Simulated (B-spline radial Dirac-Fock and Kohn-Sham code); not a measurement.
Spin-orbit splitting of the 4f hole in neutral atoms, Yb to U. Level of theory: relaxed Dirac-Fock hole states (ΔSCF) with Breit and QED corrections and a finite nucleus; a radial atomic solver.

```tsv
Z	element	4f5/2 (eV)	4f7/2 (eV)	splitting (eV)
70	Yb	5.93	4.68	1.243
71	Lu	13.86	12.42	1.439
72	Hf	22.32	20.66	1.652
73	Ta	31.34	29.46	1.882
74	W	40.91	38.78	2.131
75	Re	51.02	48.62	2.396
76	Os	61.64	58.95	2.682
77	Ir	72.75	69.76	2.988
78	Pt	80.59	77.27	3.320
79	Au	92.46	88.79	3.669
80	Hg	108.9	104.9	4.037
81	Tl	128.2	123.8	4.429
82	Pb	148.3	143.4	4.846
83	Bi	169.1	163.8	5.291
84	Po	190.8	185.0	5.764
85	At	213.2	206.9	6.265
86	Rn	236.4	229.6	6.797
87	Fr	265.2	257.8	7.359
88	Ra	294.8	286.9	7.953
89	Ac	323.9	315.3	8.580
90	Th	353.4	344.2	9.242
91	Pa	372.5	362.6	9.936
92	U	396.9	386.3	10.67
```

Q: How does the splitting scale with Z?

A: A power law fitted over this range goes as Z^7.73. A fit of the fourth root gives (Z − 38.3)⁴, with a largest misfit of 6.1 %.

Values without a named source are computed, but for edge energies of neutral atoms, which are taken from tables.
